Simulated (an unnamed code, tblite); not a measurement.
Series TiF3X: vertical IE (eV) at several levels, gas phase, relaxed structures; the unnamed code, xTB through tblite. Core potentials for I in the def2 sets, no spin–orbit coupling. Raw xTB energies of ions are shifted by several eV. Singlets are spin-restricted. Names give formal oxidation states. A dash marks a value that wasn't run or was left out as unsound. The structures are stationary points that may keep the symmetry of their start. Remarks come from the PBE and PBE0 runs and from stability tests at other levels; not every state was tested. HOMO above LUMO (over both spins in singlets and doublets, within one spin in higher multiplets; at PBE or PBE0), or a gap under 0.15 eV within one spin, warns that the state may not be the lowest or that an electron is smeared out.

| species | state | geometry | GFN2-xTB | PBE-D4/def2-TZVP | r2SCAN-D4/def2-TZVP | PBE0-D4/def2-TZVP | remarks |
| --- | --- | --- | --- | --- | --- | --- | --- |
| TiClF3 | singlet to doublet | PBE-D4/def2-SVP | 16.58 | 12.41 | 12.61 | 12.70 | – |
| TiIF3 | singlet to doublet | r2SCAN-D4/def2-SVP | 16.53 | 10.54 | 10.64 | 10.67 | gap within one spin near zero at PBE or PBE0 (+1 doublet) |
| Ti(OH)F3 (TiOF3H) | singlet to doublet | PBE-D4/def2-SVP | 17.19 | 12.56 | 12.72 | 12.94 | gap within one spin near zero at PBE or PBE0 (+1 doublet) |
| Ti(NH2)F3 (TiNF3H2) | singlet to doublet | PBE0-D4/def2-SVP | 15.86 | 10.70 | 10.66 | 10.81 | – |
| TiMeF3 (CH3F3Ti) | singlet to doublet | r2SCAN-D4/def2-SVP | 15.20 | 10.88 | 10.87 | 11.11 | – |
| Ti(SMe)F3 (CH3F3STi) | singlet to doublet | PBE0-D4/def2-SVP | 14.35 | 9.72 | – | 9.85 | – |
| Ti(NMeEt)F3 (C3H8F3NTi) | singlet to doublet | PBE0-D4/def2-SVP | 13.48 | 8.98 | 9.00 | 9.17 | – |
| Ti(NEt2)F3 (C4H10F3NTi) | singlet to doublet | r2SCAN-D4/def2-SVP | 13.37 | 8.84 | – | 9.02 | – |

Q: Estimate the rows for TiHF3 (singlet to doublet, PBE-D4/def2-TZVP geometry); TiBrF3 (singlet to doublet, PBE0-D4/def2-SVP geometry); Ti(OtBu)F3 (C4H9F3OTi) (singlet to doublet, r2SCAN-D4/def2-SVP geometry).

A: 
```
               species               state            geometry  GFN2-xTB  PBE-D4/def2-TZVP  r2SCAN-D4/def2-TZVP  PBE0-D4/def2-TZVP                                                    remarks
                 TiHF3  singlet to doublet    PBE-D4/def2-TZVP     16.77             11.93                12.08              12.29                                                          –
                TiBrF3  singlet to doublet    PBE0-D4/def2-SVP     16.62             11.60                11.77              11.79                                                          –
Ti(OtBu)F3 (C4H9F3OTi)  singlet to doublet  r2SCAN-D4/def2-SVP     14.63             10.44                    –              10.86  gap within one spin near zero at PBE or PBE0 (+1 doublet)
```

Over the 8 species that have every level, the mean is 16.03 at GFN2-xTB, 11.20 at PBE-D4/def2-TZVP, 11.29 at r2SCAN-D4/def2-TZVP, 11.43 at PBE0-D4/def2-TZVP.

Cost: wall time, on various AMD EPYC, Arm Neoverse and Intel Xeon processors: PBE-D4/def2-TZVP relaxation in the unnamed code (5 atoms), 2.6 s on 4 threads; PBE0-D4/def2-TZVP single point in the unnamed code (33 runs, 5 to 19 atoms), 1 to 77 s each on 2 to 4 threads; r2SCAN-D4/def2-TZVP single point in the unnamed code (30 runs, 5 to 19 atoms), 1.7 to 78 s each on 2 to 4 threads; PBE0-D4/def2-SVP relaxation in the unnamed code (4 runs, 5 to 16 atoms), 6 s to 1.9 min each on 2 to 4 threads; r2SCAN-D4/def2-SVP relaxation in the unnamed code (4 runs, 5 to 19 atoms), 6 to 75 s each on 4 threads. Each time covers all that its run computed. The hosts were shared with other jobs. The unnamed code was a development build.
